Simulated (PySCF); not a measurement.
Two species compared at the same levels of theory.

First species: C₇H₁₈N₂Si.
SMILES with atom numbers: `[CH3:1][N:2]([CH3:3])[SiH2:4][N:5]([CH3:6])[CH2:7][CH:8]1[CH2:9][CH2:10]1` (hydrogens: H11, H12, H13 on C1; H14, H15, H16 on C3; H17, H18 on Si4; H19, H20, H21 on C6; H22, H23 on C7; H24 on C8; H25, H26 on C9; H27, H28 on C10)

Second species: C₇H₁₈N₂Si.
SMILES with atom numbers: `[CH2:1]=[C:2]([CH3:3])[CH2:4][N:5]([CH3:6])[SiH2:7][N:8]([CH3:9])[CH3:10]` (hydrogens: H11, H12 on C1; H13, H14, H15 on C3; H16, H17 on C4; H18, H19, H20 on C6; H21, H22 on Si7; H23, H24, H25 on C9; H26, H27, H28 on C10)

Structure used (PBE0-D3(BJ)/def2-SVP), in Å, numbered top down from 1:
```xyz
28
C7H18N2Si angstrom
C      3.4889    0.3754   -0.0416
C      2.1956    0.1384   -0.2855
C      1.7205   -0.6362   -1.4749
C      1.1205    0.6573    0.6407
N      0.2230   -0.3726    1.1229
C      0.8530   -1.3970    1.9187
Si    -1.4807   -0.0427    1.2039
N     -2.0778    0.4578   -0.3421
C     -2.8855    1.6303   -0.5519
C     -2.0096   -0.4273   -1.4762
H      4.2733    0.0300   -0.7206
H      3.8053    0.9318    0.8458
H      1.1643   -1.5315   -1.1538
H      2.5540   -0.9509   -2.1177
H      1.0187   -0.0366   -2.0778
H      0.5150    1.3968    0.0851
H      1.6039    1.1982    1.4798
H      1.3276   -0.9938    2.8361
H      0.1111   -2.1483    2.2282
H      1.6443   -1.9180    1.3509
H     -2.0692   -1.3212    1.7196
H     -1.8622    1.0874    2.1141
H     -3.9403    1.3816   -0.7853
H     -2.8851    2.2661    0.3451
H     -2.5018    2.2380   -1.3942
H     -1.5808    0.0789   -2.3624
H     -3.0072   -0.8116   -1.7695
H     -1.3672   -1.2918   -1.2528
```

Levels: HF/pcSseg-1 for dipole moment, HOMO energy, LUMO energy and HOMO–LUMO gap; PBE0-D3(BJ)/def2-SVP for rotational constant A and rotational constant C. Geometries: PBE0-D3(BJ)/def2-SVP. Each structure is a single optimised conformer of the isolated species, non-relativistic unless stated. Electronic properties by PySCF.

The conformers computed, where there is a choice (atom-mapped SMILES and torsion angles):
- `[CH3:1][N:2]([CH3:3])[SiH2:4][N:5]([CH3:6])[CH2:7][CH:8]1[CH2:9][CH2:10]1`: C1–N2–Si4–N5 -51°, N2–Si4–N5–C6 -52°, Si4–N5–C7–C8 102°, N5–C7–C8–C9 89°
- `[CH2:1]=[C:2]([CH3:3])[CH2:4][N:5]([CH3:6])[SiH2:7][N:8]([CH3:9])[CH3:10]`: C1–C2–C4–N5 -126°, C2–C4–N5–C6 63°, C4–N5–Si7–N8 56°, N5–Si7–N8–C9 -130°

Values for the first species:

* Dipole moment: 0.67 D
* HOMO energy: -9.36 eV
* LUMO energy: 4.15 eV
* HOMO–LUMO gap: 13.51 eV
* Rotational constant A: 3.014 GHz
* Rotational constant C: 0.460 GHz

**Question.** Estimate the same properties for the second species, and the change in each.

**Answer.** 
| property | first | second | second less first |
| --- | --- | --- | --- |
| dipole moment | 0.67 D | 0.59 D | -0.08 D |
| HOMO energy | -9.36 eV | -9.41 eV | -0.05 eV |
| LUMO energy | 4.15 eV | 4.06 eV | -0.09 eV |
| HOMO–LUMO gap | 13.51 eV | 13.47 eV | -0.04 eV |
| rotational constant A | 3.014 GHz | 1.645 GHz | -1.369 GHz |
| rotational constant C | 0.460 GHz | 0.586 GHz | +0.126 GHz |

On the first: A dipole of 0.67 D is allowed in C1, and pure rotational transitions are dipole-allowed. The dipole equals about 2.2 × 10⁻³⁰ C·m (1 D = 3.33564 × 10⁻³⁰ C·m).

On the second: In atomic units the dipole is 0.23 e·bohr (1 au = 2.5417 D). A dipole of 0.59 D is allowed in C1, and pure rotational transitions are dipole-allowed.

Wall-clock times with 28 atoms in the input: HF/pcSseg-1 NMR shielding (2 runs), 33 to 44 s each; PBE0-D3(BJ)/def2-SVP geometry optimisation (2 runs), 5.6 to 6.9 min each. They ran on one thread of Arm Neoverse V1 or Arm Neoverse V2. This isn't a like-for-like benchmark. The hosts were shared with other jobs, which can slow a run.
